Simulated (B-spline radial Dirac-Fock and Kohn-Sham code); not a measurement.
The computed values come from a radial finite-basis atomic code: multi-electron Dirac-Fock with separately optimised hole states, Breit and Lamb-shift corrections added in first order. Free neutral atoms.

Question: Order these X-ray lines by photon energy, lowest first.
A. Ir Mα2
B. Br Lβ4
C. Hg Mζ2
D. Rb Lβ3
E. Pb Mβ
F. Ag Lγ3

Answer: B (1595.4 eV), C (1700.4 eV), D (1829.6 eV), A (1979.6 eV), E (2445.5 eV), F (3752.0 eV).

Question: Order these X-ray lines by photon energy, lowest first.
A. Cs Lα2
B. No Mβ
C. Sn Lγ1
D. Th Mγ
E. Pd Lα2
F. Pr Lβ6

Answer: E (2834.2 eV), D (3372.4 eV), C (4133.2 eV), A (4272.8 eV), B (4384.9 eV), F (5651.2 eV).
